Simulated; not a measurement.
Lr8+, configuration [Rn] 5f9.

Method: Dirac Kohn-Sham, exchange-only PBE, spin-unpolarised, spherical densities, finite nucleus; open shells fill j = l - 1/2 first; Fermi nuclear charge, rms radius 5.95 fm (estimated from 0.836 A^(1/3) + 0.57 fm); computed with a radial shooting solver on a logarithmic mesh with Libxc functionals.

Energy parts (eV):
total: -1025963.91
kinetic: 1350727.40
electron-nucleus: -2724177.69
Hartree: 363341.39
exchange: -15855.01

Orbitals (lengths in bohr, moments of r in powers of bohr; <r^-3> diverges for s and p1/2; r(max) is where P^2 peaks):
orbital,occ.,eigenvalue (eV),<r^-3>,<1/r>,r(max)
1s1/2,2,-153383.8,-,152.6,0.006496
2s1/2,2,-30071.73,-,39.72,0.04045
2p1/2,2,-29173.93,-,39.87,0.02771
2p3/2,4,-22344.24,53700,26.01,0.03820
3s1/2,2,-7952.539,-,14.21,0.1151
3p1/2,2,-7528.062,-,14.16,0.1056
3p3/2,4,-5908.776,14020,10.47,0.1261
3d3/2,4,-5242.257,2523,10.38,0.09607
3d5/2,6,-4938.786,1800,9.735,0.1013
4s1/2,2,-2249.966,-,6.093,0.2550
4p1/2,2,-2049.372,-,5.994,0.2498
4p3/2,4,-1603.688,3938,4.733,0.2882
4d3/2,4,-1288.270,681.8,4.563,0.2745
4d5/2,6,-1210.597,471.2,4.335,0.2849
4f5/2,6,-795.2193,124.1,4.106,0.2363
4f7/2,8,-773.2436,114.1,4.021,0.2407
5s1/2,2,-626.5582,-,2.789,0.5151
5p1/2,2,-541.5758,-,2.682,0.5236
5p3/2,4,-421.8095,1055,2.200,0.5982
5d3/2,4,-296.8147,160.8,1.994,0.6274
5d5/2,6,-278.8710,109.3,1.904,0.6498
5f5/2,6,-135.9959,19.41,1.510,0.7315
5f7/2,3,-132.6775,17.60,1.478,0.7448
6s1/2,2,-185.9418,-,1.246,1.040
6p1/2,2,-156.8634,-,1.150,1.102
6p3/2,4,-131.3932,221.3,0.9630,1.270
6d3/2,0,-94.1957,27.20,0.7954,1.484
6d5/2,0,-91.1648,18.62,0.7665,1.537
7s1/2,0,-82.3766,-,0.6139,2.098

The highest occupied level is 6p3/2 at -131.39 eV. The electron density at the nucleus is 1.574e+07 e/bohr^3.

Run time: the run behind this took 0.18 s of wall time on one thread (processor not recorded).
